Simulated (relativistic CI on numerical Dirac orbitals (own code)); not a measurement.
Line list: Electric-dipole lines, Ts93+

Method of calculation: Dirac-Coulomb-Breit CI, orbitals from a KLI potential per configuration, model QED (radiative potential, 1s self-energy scaled to tabulated hydrogen-like ionisation energies up to Z = 110 and extrapolated), unscaled Slater integrals (own radial code, finite nucleus).

Configuration list (outside the closed core [Ne]): 3s2 3p6 3d6, 3s2 3p5 3d7, 3s2 3p4 3d8, 3s 3p6 3d7, 3p6 3d8, 3s2 3p6 3d5 4s, 3s 3p5 3d8, 3s2 3p6 3d5 4p, 3s2 3p6 3d5 4d, 3s2 3p4 3d7 4s, 3s2 3p5 3d6 4s, 3s2 3p6 3d4 4s2, 3s2 3p6 3d5 4f, 3s2 3p5 3d5 4s2, 3s2 3p6 3d5 5s, 3s 3p6 3d6 4s. Levels of other configurations are missing.

```tsv
λ vac (nm)	Lower	Upper	A (s⁻¹)	gf	Branching (%)
0.23256	3s2 3p6 3d6 3P_2 [2]	3s2 3p6 3d5 4p 3D°_3 [194]	1.10e+14	6.27e-01	87.3
0.23264	3s2 3p6 3d6 3F_4 [1]	3s2 3p6 3d5 4p 3F°_4 [189]	9.54e+13	6.97e-01	99.8
0.23272	3s2 3p6 3d6 3F_4 [1]	3s2 3p6 3d5 4p 3G°_5 [188]	5.96e+13	5.33e-01	99.8
0.23331	3s2 3p6 3d6 3F_4 [1]	3s2 3p6 3d5 4p 3G°_5 [182]	7.12e+13	6.39e-01	99.8
0.28736	3s2 3p6 3d6 3D_3 [10]	3s2 3p5 3d7 3D°_2 [158]	1.94e+14	1.20e+00	45.4
0.28739	3s2 3p6 3d6 3H_6 [6]	3s2 3p5 3d7 3G°_5 [156]	2.70e+14	3.67e+00	61.9
0.28758	3s2 3p6 3d6 3G_5 [7]	3s2 3p5 3d7 3G°_5 [156]	1.24e+14	1.69e+00	28.5
0.28788	3s2 3p6 3d6 5D_4 [4]	3s2 3p5 3d7 3F°_4 [155]	1.37e+14	1.53e+00	33.4
0.28790	3s2 3p6 3d6 1G_4 [12]	3s2 3p5 3d7 3F°_3 [160]	2.59e+14	2.25e+00	60.1
0.28802	3s2 3p6 3d6 5D_3 [5]	3s2 3p5 3d7 3F°_4 [155]	1.15e+14	1.29e+00	28.1
0.28861	3s2 3p6 3d6 3G_5 [7]	3s2 3p5 3d7 3F°_4 [155]	1.09e+14	1.22e+00	26.6
0.29991	3s2 3p5 3d7 5G°_6 [17]	3s 3p6 3d7 5F_5 [187]	2.93e+14	4.35e+00	60.5
0.29994	3s2 3p5 3d7 3F°_4 [31]	3s 3p6 3d7 3D_3 [198]	2.89e+14	2.73e+00	59.8
0.30128	3s2 3p5 3d7 3G°_5 [23]	3s 3p6 3d7 5F_5 [187]	1.41e+14	2.11e+00	29.1
0.94521	3s2 3p6 3d6 3P_2 [2]	3s2 3p5 3d7 3P°_1 [41]	1.18e+13	4.76e-01	60.2
0.95263	3s2 3p6 3d6 5D_3 [5]	3s2 3p5 3d7 3D°_2 [68]	9.33e+12	6.35e-01	57.7
0.95320	3s2 3p6 3d6 3F_4 [1]	3s2 3p5 3d7 3D°_3 [38]	1.73e+13	1.65e+00	91.1
0.95429	3s2 3p6 3d6 5D_4 [4]	3s2 3p5 3d7 3G°_3 [65]	1.04e+13	9.96e-01	68.1
0.95500	3s2 3p6 3d6 3H_6 [6]	3s2 3p5 3d7 3G°_5 [69]	1.56e+13	2.35e+00	81.8
0.95570	3s2 3p6 3d6 3G_5 [7]	3s2 3p5 3d7 3F°_4 [70]	1.51e+13	1.87e+00	82.5
0.96864	3s2 3p6 3d6 1I_6 [22]	3s2 3p5 3d7 1H°_5 [98]	1.45e+13	2.24e+00	86.0
0.97007	3s2 3p6 3d6 1G_4 [12]	3s2 3p5 3d7 3F°_3 [77]	1.15e+13	1.14e+00	75.1
0.97058	3s2 3p6 3d6 3H_5 [20]	3s2 3p5 3d7 3G°_4 [96]	1.19e+13	1.52e+00	75.5
0.97141	3s2 3p6 3d6 3F_4 [1]	3s2 3p5 3d7 3F°_4 [35]	1.43e+13	1.82e+00	99.0
0.98680	3s2 3p6 3d6 5D_3 [5]	3s2 3p5 3d7 3D°_3 [57]	8.28e+12	8.46e-01	89.4
0.99013	3s2 3p6 3d6 3H_6 [6]	3s2 3p5 3d7 3H°_6 [60]	8.67e+12	1.66e+00	96.3
0.99120	3s2 3p6 3d6 5D_4 [4]	3s2 3p5 3d7 3F°_4 [55]	5.62e+12	7.45e-01	78.9
0.99150	3s2 3p6 3d6 3P_2 [2]	3s2 3p5 3d7 3P°_2 [34]	7.60e+12	5.60e-01	98.5
0.99901	3s2 3p6 3d6 3G_5 [7]	3s2 3p5 3d7 3H°_5 [56]	5.00e+12	8.23e-01	69.6
1.0226	3s2 3p6 3d6 3F_4 [1]	3s2 3p5 3d7 3G°_5 [23]	2.59e+12	4.47e-01	96.0
```

Terms are leading LS components. Brackets give the number of a level in order of energy, since labels repeat. The list gives strong lines, with weight on those to low levels, without lines whose two gauges differ by over a factor of 2.5, among the lowest 200 of 2758 levels, so that lines to higher ones, which can be the strongest, are missing. Levels whose partners in the same complex of configurations lie outside the list can be far off, and so can their lines. Rates are taken at the computed energies, electric ones in the length gauge.

At this charge energies of transitions that change n are usually good to better than 1 %, and those within a shell (Δn = 0) to a few per cent.

LS names give the leading component of a level, which can be under half, so a name can repeat, a term be missing and a line seem to break the LS rules.

Time and hardware: the run behind this needed 1.4 s of wall time on one thread (processor not recorded).
